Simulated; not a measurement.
Neutral livermorium, 116 electrons, occupied as [Rn] 5f14 6d10 7s2 7p4 (a chosen configuration; the ground configuration is not known). Method: Dirac Kohn-Sham, LDA (Slater exchange, Perdew-Wang correlation), spin-unpolarised, spherical densities, finite nucleus; open shells fill j = l - 1/2 first; Fermi nuclear charge, rms radius 6.12 fm (estimated from 0.836 A^(1/3) + 0.57 fm); computed with a radial shooting solver on a logarithmic mesh with Libxc functionals.

Unscreened Slater integrals over Kohn-Sham orbitals (hartree). Large and small components are both included.

integral,value
"F0(7p3/2,7p3/2)",0.26417
"F2(7p3/2,7p3/2)",0.14022
"F0(7p3/2,7p1/2)",0.30468
"G2(7p3/2,7p1/2)",0.12641
"F0(7p3/2,7s1/2)",0.31794
"G1(7p3/2,7s1/2)",0.12093
"F0(7p3/2,6d5/2)",0.33139
"F2(7p3/2,6d5/2)",0.10051
"G1(7p3/2,6d5/2)",0.037738
"G3(7p3/2,6d5/2)",0.031140
"F0(7p1/2,7p1/2)",0.38125
"F0(7p1/2,7s1/2)",0.41230
"G1(7p1/2,7s1/2)",0.27537
"F0(7p1/2,6d5/2)",0.44951
"G3(7p1/2,6d5/2)",0.10260
"F0(7s1/2,7s1/2)",0.45412
"F0(7s1/2,6d5/2)",0.51018
"G2(7s1/2,6d5/2)",0.17967
"F0(6d5/2,6d5/2)",0.61826
"F2(6d5/2,6d5/2)",0.33113
"F4(6d5/2,6d5/2)",0.22385

Timing: the calculation behind this needed 0.31 s (wall time) on one thread of Arm Neoverse N1. The host was shared, so the time is rough.
